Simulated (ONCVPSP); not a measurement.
**Logarithmic derivatives: Pt (Z = 78), ONCV**

```json
{
 "Element": "Pt (Z = 78)",
 "Generator": "ONCVPSP 4.0.1",
 "Type": "optimised norm-conserving Vanderbilt (ONCV)",
 "Functional": "LDA (Perdew-Zunger)",
 "Relativity": "scalar-relativistic",
 "Frozen core": "[Kr] 4d10 4f14",
 "Valence charge": "18",
 "Reference configuration": "5s2 5p6 5d8 (charge +2)",
 "Partial waves": "5s: rc 1.50 bohr, ncon 4, nbas 8, qcut 7.6 1/bohr, 2 projectors, debl 3.1 Ha; 5p: rc 1.60 bohr, ncon 4, nbas 8, qcut 10.1 1/bohr, 1 projector; 5d: rc 1.70 bohr, ncon 3, nbas 8, qcut 10.8 1/bohr, 2 projectors, debl 0.8 Ha",
 "Local potential": "polynomial inside 1.25 bohr (lpopt 5, dvloc0 2 Ha)",
 "Core correction": "Teter function, fcfact 4, rcfact 1.35"
}
```

In the s channel the program set the typed energies aside and used -4.528, 0.050 Ha. In the d channel the program set the typed energies aside and used -0.962, 0.250 Ha.

The phase is arctan(r·R′/R) of the radial function R(r), unwrapped; energies in Ha, scanned from -6 to 5 Ha. A pole is an energy at which the radial function vanishes at the test radius. The pseudo phase is shifted by a multiple of π to meet the all-electron one at the reference energy, and phase errors are pseudo minus all-electron; the curves can meet again beyond the range given. Levels narrower than the energy grid can be missing from the lists of poles.

```csv
channel,radius (bohr),reference energy (Ha),"poles, all-electron","poles, pseudo",unbroken range about the reference energy with phases within 0.05 rad,phase error 1 Ha above the reference energy (rad)
s,1.52,-4.53,-3.95,-3.95,the whole range,-0.000
p,1.62,-2.84,-2.12,-2.12,below 0.3,-0.002
d,1.72,-0.96,0.30,0.30,the whole range,+0.000
```

Phases in the d channel:

```json
{"E (Ha)": "-5.96", "all-electron": "1.338", "pseudo": "1.338"}
{"E (Ha)": "-5.40", "all-electron": "1.318", "pseudo": "1.318"}
{"E (Ha)": "-4.84", "all-electron": "1.293", "pseudo": "1.293"}
{"E (Ha)": "-4.28", "all-electron": "1.259", "pseudo": "1.258"}
{"E (Ha)": "-3.72", "all-electron": "1.209", "pseudo": "1.209"}
{"E (Ha)": "-3.16", "all-electron": "1.129", "pseudo": "1.129"}
{"E (Ha)": "-2.60", "all-electron": "0.980", "pseudo": "0.980"}
{"E (Ha)": "-2.04", "all-electron": "0.607", "pseudo": "0.607"}
{"E (Ha)": "-1.48", "all-electron": "-0.392", "pseudo": "-0.392"}
{"E (Ha)": "-0.92", "all-electron": "-1.152", "pseudo": "-1.152"}
{"E (Ha)": "-0.36", "all-electron": "-1.420", "pseudo": "-1.420"}
{"E (Ha)": "0.20", "all-electron": "-1.552", "pseudo": "-1.552"}
{"E (Ha)": "0.76", "all-electron": "-1.643", "pseudo": "-1.643"}
{"E (Ha)": "1.32", "all-electron": "-1.726", "pseudo": "-1.726"}
{"E (Ha)": "1.88", "all-electron": "-1.824", "pseudo": "-1.824"}
{"E (Ha)": "2.44", "all-electron": "-1.974", "pseudo": "-1.974"}
{"E (Ha)": "3.00", "all-electron": "-2.285", "pseudo": "-2.289"}
{"E (Ha)": "3.56", "all-electron": "-3.077", "pseudo": "-3.094"}
{"E (Ha)": "4.12", "all-electron": "-3.942", "pseudo": "-3.956"}
{"E (Ha)": "4.68", "all-electron": "-4.288", "pseudo": "-4.297"}
```

Run time: the ONCVPSP run behind this took 4.3 s on one thread (processor not recorded).
